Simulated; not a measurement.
Am IV, 92 electrons, occupied as [Rn] 5f4 6d1 7s1 (not the ground configuration). All-electron calculation, scalar-relativistic Kohn-Sham, PBEsol, spin-unpolarised, spherical densities, point nucleus. Program: a radial shooting solver on a logarithmic mesh with Libxc functionals.

Unscreened Slater integrals over Kohn-Sham orbitals (hartree).

integral      value
F0(7s,7s)   0.30317
F0(7s,6d)   0.33677
G2(7s,6d)   0.11497
F0(7s,5f)   0.37863
G3(7s,5f)  0.025315
F0(7s,6p)   0.36203
G1(7s,6p)  0.041088
F0(6d,6d)   0.40119
F2(6d,6d)   0.21739
F4(6d,6d)   0.14703
F0(6d,5f)   0.48653
F2(6d,5f)   0.16978
F4(6d,5f)  0.091853
G1(6d,5f)  0.087790
G3(6d,5f)  0.070203
G5(6d,5f)  0.054275
F0(6d,6p)   0.45606
F2(6d,6p)   0.22547
G1(6d,6p)   0.24935
G3(6d,6p)   0.15808
F0(5f,5f)   0.78361
F2(5f,5f)   0.39434
F4(5f,5f)   0.25880
F6(5f,5f)   0.19043
F0(5f,6p)   0.62734
F2(5f,6p)   0.28149
G2(5f,6p)   0.18033
G4(5f,6p)   0.13522
F0(6p,6p)   0.55633
F2(6p,6p)   0.30575

Derived for the open shells (J is the average intra-shell exchange parameter used in DFT+U). 5f: F4/F2 = 0.656, F6/F2 = 0.483, J = (286 F2 + 195 F4 + 250 F6)/6435 = 0.03277 hartree. 6d: Racah B = F2/49 - 5 F4/441 = 0.002769 hartree, C = 35 F4/441 = 0.01167 hartree, C/B = 4.21, F4/F2 = 0.676, J = (F2 + F4)/14 = 0.02603 hartree.

Time and hardware: the run behind this took 0.28 s of wall time on one thread (processor not recorded).
